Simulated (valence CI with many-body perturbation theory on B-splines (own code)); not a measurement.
Basis-set convergence for Rn XVI

Computed by relativistic CI+MBPT: three valence electrons over a frozen Dirac-Fock core [Xe] 4f14, radial functions for each j: 7 s, 7 p, 8 d, 6 f, 4 g, 1 h, with the one-electron correlation potential Σ1 (screened to all orders), the two-electron term Σ2, the three-electron term Σ3, Breit, model QED; selected single and double excitations, second order for the rest, scaled by the run's own slope (own B-spline code, finite nucleus).

No measured levels were compared; by estimate terms of the open shell hold to 2 to 4 % of their energy, and close levels can change places. The list stops below the first excitations out of the core. Only levels of the ground parity were solved; by the run's estimate the other parity begins above the list, which can be wrong where configurations are misplaced.

The reference run has the lowest level (5d3/2^3) J=3/2 and an ionisation energy of 318.308 eV. Its largest variational space holds 6306 state functions.

Levels are named by their leading jj configuration (3d3/2^4 stands for four electrons in 3d with j = 3/2), which in mixed levels can hold well under half, so a name can repeat and another be missing. Letters in brackets count levels of one name in rising energy.

Changed runs:
A. basis 6 s, 6 p, 5 d, 5 f, 1 g
B. basis 5 s, 5 p, 4 d, 4 f

Excitation energies of the reference run in cm⁻¹, and shifts in cm⁻¹:

| Level | Reference | A | B |
| --- | --- | --- | --- |
| (5d3/2^2 5d5/2) J=5/2 [a] | 36004 | -123 | -356 |
| (5d3/2^2 5d5/2) J=3/2 | 46070 | -30 | +168 |
| (5d3/2^2 5d5/2) J=7/2 | 49497 | -24 | +100 |
| (5d3/2^2 5d5/2) J=9/2 | 52103 | +50 | +441 |
| (5d3/2^2 5d5/2) J=1/2 | 52827 | -13 | +303 |
| (5d3/2^2 5d5/2) J=5/2 [b] | 79251 | +44 | +480 |
| (5d3/2 5d5/2^2) J=7/2 [a] | 86789 | -38 | +51 |
| (5d3/2 5d5/2^2) J=9/2 | 91978 | -55 | +105 |
| (5d3/2 5d5/2^2) J=3/2 [a] | 98904 | +8.8 | +205 |
| (5d3/2 5d5/2^2) J=1/2 | 102566 | +46 | +563 |
| (5d3/2 5d5/2^2) J=11/2 | 106454 | +82 | +814 |
| (5d3/2 5d5/2^2) J=5/2 [a] | 108560 | +95 | +783 |
| Ionisation energy (eV) | 318.308 | -0.039 | -0.093 |

Time and hardware: 3 timed runs behind this took 78 to 96 s of wall time each, on one thread of Arm Neoverse N1. The hosts were shared, so the times are rough.
